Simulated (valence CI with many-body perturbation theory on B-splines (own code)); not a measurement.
Rg⁶⁰⁺: key properties

Level of theory: configuration interaction combined with many-body perturbation theory (CI+MBPT): five valence electrons over a frozen Dirac-Fock core [Kr] 4d10, a basis of 7 s, 7 p, 7 d, 7 f, 4 g, 2 h functions for each j, with the one-electron correlation potential Σ1 (screened to all orders), the two-electron term Σ2, the three-electron term Σ3, Breit, model QED; selected single and double excitations, second order for the rest, scaled by the run's own slope (own B-spline code, finite nucleus).

No measured spectrum was set against this ion. As an estimate, large intervals hold to a few tenths of a per cent, small ones and those within an open d or f shell to about a per cent. Among the levels kept, up to 450 cm⁻¹ of a level comes from second order outside the variational space, and about a tenth of that is noise between levels of different J, which matters for small intervals. Only levels of the ground parity were solved; by the run's estimate the other parity begins above the list, which can be wrong where configurations are misplaced. The start configuration was taken from a lighter ion of the sequence.

Levels are named by their leading jj configuration (3d3/2^4 stands for four electrons in 3d with j = 3/2), which in mixed levels can hold well under half, so a name can repeat and another be missing.

Rates and lifetimes use the calculated energies. Strong lines usually hold to 10 to 20 %, long lifetimes can be off by a factor of two.

(1) What is the ground level?

(2) Name the longest-lived excited levels whose lifetime is computed, and their main decay.

(3) How well does LS coupling describe the low levels?

(4) What is the ionisation energy?

Answers

(1) (4f5/2^5) J=5/2, composition 34 % 4f5 4G° + 23 % 4f5 2F° + 13 % 4f5 6H°, g = 0.784.

(2) (4f5/2^4 4f7/2) J=11/2 at 45.070 eV lives 35.9 ms, mostly by M1 to (4f5/2^4 4f7/2) J=9/2. The lifetime of (4f5/2^4 4f7/2) J=15/2 is too uncertain to give, and may be longer. The lifetime of (4f5/2^3 4f7/2^2) J=21/2 is too uncertain to give, and may be longer.

(3) Among the lowest 20 levels the leading LS term, summed over configurations, holds 30 % on average. For single configurations the figures are 30 % in LS and 96 % in jj coupling. Terms mix most in the J = 9/2 level at 51.898 eV, where the leading one holds 20 %.

(4) 3826.9 eV.

Time and hardware: the calculation behind this needed 6.4 min (wall time) on one thread of Intel Xeon at 2.3 GHz. The host was shared with other jobs, which can slow a run.
